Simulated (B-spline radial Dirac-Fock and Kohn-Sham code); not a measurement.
Model: Dirac-Fock orbitals of the configuration average with a finite nucleus. Program: a radial atomic solver.

**Question.** This computed X-ray form factor belongs to an atom or ion in its tabulated ground configuration. Which?

| sin θ/λ (Å⁻¹) | f₀ |
| --- | --- |
| 0.04 | 61.908 |
| 0.06 | 61.793 |
| 0.08 | 61.633 |
| 0.16 | 60.556 |
| 0.2 | 59.770 |
| 0.25 | 58.577 |
| 1.28 | 24.374 |
| 2.58 | 12.674 |
| 3.25 | 9.773 |

**Answer.** Po²²⁺, with 62 electrons in [Kr] 4d10 4f14 5s2. f₀ tends to the number of electrons as s goes to zero, which the first rows give only roughly, and the rate of fall reflects the nuclear charge, 84.

**Question.** This computed X-ray form factor belongs to an atom or ion in its tabulated ground configuration. Which?

| sin θ/λ (Å⁻¹) | f₀ |
| --- | --- |
| 0.08 | 45.905 |
| 0.21 | 45.350 |
| 0.27 | 44.934 |
| 0.34 | 44.328 |
| 0.54 | 41.961 |
| 0.86 | 36.795 |
| 1.1 | 32.470 |
| 1.76 | 22.266 |
| 2.22 | 17.903 |

**Answer.** Es⁵³⁺, with 46 electrons in [Kr] 4d10. f₀ tends to the number of electrons as s goes to zero, which the first rows give only roughly, and the rate of fall reflects the nuclear charge, 99.

**Question.** This computed X-ray form factor belongs to an atom or ion in its tabulated ground configuration. Which?

```tsv
sin θ/λ (Å⁻¹)	f₀
0.05	11.946
0.1	11.789
0.35	9.956
0.5	8.650
0.8	6.560
2.5	1.518
3.5	1.130
4	1.005
6	0.581
```

**Answer.** Sc⁹⁺, with 12 electrons in [Ne] 3s2. f₀ tends to the number of electrons as s goes to zero, which the first rows give only roughly, and the rate of fall reflects the nuclear charge, 21.

**Question.** This computed X-ray form factor belongs to an atom or ion in its tabulated ground configuration. Which?

```csv
sin θ/λ (Å⁻¹),f₀
0.06,83.532
0.08,83.172
0.1,82.715
0.86,44.201
1.4,30.248
1.78,23.708
2.26,17.985
3.66,11.445
4.66,8.570
```

**Answer.** Md¹⁷⁺, with 84 electrons in [Xe] 4f14 5d10 5f4 6s2. f₀ tends to the number of electrons as s goes to zero, which the first rows give only roughly, and the rate of fall reflects the nuclear charge, 101.

**Question.** This computed X-ray form factor belongs to an atom or ion in its tabulated ground configuration. Which?

```csv
sin θ/λ (Å⁻¹),f₀
0.15,9.995
0.3,9.979
0.35,9.972
0.45,9.954
0.5,9.943
0.7,9.888
1.8,9.293
3.5,7.664
4,7.107
```

**Answer.** Ra⁷⁸⁺, with 10 electrons in [He] 2s2 2p6. f₀ tends to the number of electrons as s goes to zero, which the first rows give only roughly, and the rate of fall reflects the nuclear charge, 88.
